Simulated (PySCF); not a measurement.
Species: Ru(C5H4Me)(CO)2H, C₈H₈O₂Ru (singlet state).
SMILES: `[H][Ru+]1234(<-[C-]#[O+])(<-[C-]#[O+])<-[cH]5[cH]->1[cH]->2[c-]->3(C)[cH]->45`

Method: PySCF, TDDFT B3LYP/def2-SVPD, vertical, gas phase, core orbitals frozen in the response, def2 core potentials past Kr. Geometry: PBE0-D3(BJ)/def2-SVP; no solvent, vibrations or thermal averaging. Spin–orbit coupling is left out.

```
state  E (eV)  ν̃ (cm⁻¹)       f  |μ| (D)   main configurations (H = HOMO, L = LUMO)
   S1    4.23      34140  0.0001     0.06                                  H→L (95%)
   S2    4.62      37270  0.0015     0.29                    H-1→L (80%), H→L+1 (9%)
   S3    4.78      38550   0.047     1.61                                H→L+1 (78%)
   S4    4.96      40040  0.0037     0.44                              H-1→L+1 (90%)
   S5    5.15      41540  0.0000     0.03                                H→L+2 (84%)
   S6    5.25      42330  0.0009     0.21                   H-2→L (72%), H→L+3 (19%)
   S7    5.39      43450  0.0002     0.11    H→L+5 (40%), H-1→L+2 (32%), H→L+3 (10%)
   S8    5.53      44570  0.0029     0.37                 H→L+4 (49%), H-2→L+1 (26%)
   S9    5.61      45280  0.0091     0.65  H→L+3 (39%), H-1→L+2 (27%), H-1→L+4 (14%)
  S10    5.64      45470  0.0017     0.28                 H-2→L+1 (53%), H→L+4 (30%)
```

Triplets, Tamm–Dancoff:

```tsv
state	E (eV)	λ (nm)	main configurations (H = HOMO, L = LUMO)
T1	3.95	314.1	H→L (92%)
T2	4.15	299.0	H→L+1 (74%), H-1→L (16%)
T3	4.20	295.3	H-1→L (72%), H→L+1 (16%)
T4	4.52	274.5	H-1→L+1 (78%)
```

The lowest singlet lies at 4.23 eV (293 nm, ultraviolet) and is dark (f under 0.0005); its leading configuration is HOMO→LUMO (95%). The strongest level in the table is S3 at 4.78 eV (259 nm, f = 0.047). For S1 the Löwdin share of ruthenium is 42% in HOMO and 27% in LUMO; for S3 the Löwdin share of ruthenium is 42% in HOMO and 45% in LUMO+1. Weighted by f, the mean energy of these states is 4.96 eV. The listed states span 1.40 eV, and the widest gap between neighbours is 0.39 eV (S1 to S2). Of the 10 states listed, 1 reaches f = 0.01 and 3 stay under 0.0005. Singlets were solved by full linear response, triplets in the Tamm–Dancoff approximation.

Cost: the TDDFT B3LYP/def2-SVPD run behind this (19 atoms in its input) took 6.1 min of wall time on one thread of Intel Xeon at 2.5 GHz, with a peak memory of 1.5 GiB. The host was shared, so the time is rough.
